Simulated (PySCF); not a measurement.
Species: C3H2FN3.
Bonds: F1–C2, C2–C3 (aromatic), C3–N4 (aromatic), N4–C5 (aromatic), C5–N6 (aromatic), N6–N7 (aromatic), C2–N7 (aromatic). Hydrogens: H8 on C3; H9 on C5.

The closed-shell ground state was solved at several levels (PySCF, density fitting, gas phase, non-relativistic). Isolated species at its GFN2-xTB geometry, gas phase.

```json
{"level": "PBE0/pcSseg-1", "basis functions": "129", "HOMO (eV)": "-7.44", "LUMO (eV)": "-2.54", "gap (eV)": "4.90", "dipole (D)": "2.43"}
{"level": "B3LYP/pcJ-1", "basis functions": "209", "HOMO (eV)": "-7.17", "LUMO (eV)": "-2.72", "gap (eV)": "4.45", "dipole (D)": "2.43"}
```

**Question.** What might wB97X-D/def2-SVPD (159 basis functions) give for the same quantities?

**Answer.** HOMO -9.40 eV, LUMO -0.79 eV, gap 8.61 eV, dipole 2.45 D.

**Question.** Over all these levels, which gives the widest orbital gap and which the narrowest?

**Answer.** wB97X-D/def2-SVPD (range-separated hybrid) has the widest, 8.61 eV, and B3LYP/pcJ-1 (global hybrid, 20 % exact exchange) the narrowest, 4.45 eV. Functional and basis both differ between the two, so the spread mixes both effects.

**Question.** How far do the dipole and the HOMO energy spread over the levels?

**Answer.** The dipole runs from 2.43 to 2.45 D (mean 2.44 D) and the HOMO from -9.40 to -7.17 eV.

Wall-clock times with 9 atoms in the input: PBE0/pcSseg-1 NMR shielding, 11 s; TDDFT wB97X-D/def2-SVPD, 15 s; B3LYP/pcJ-1 indirect spin-spin coupling, 35 s. They ran on one thread of Arm Neoverse V2. This isn't a like-for-like benchmark. The hosts were shared with other jobs.
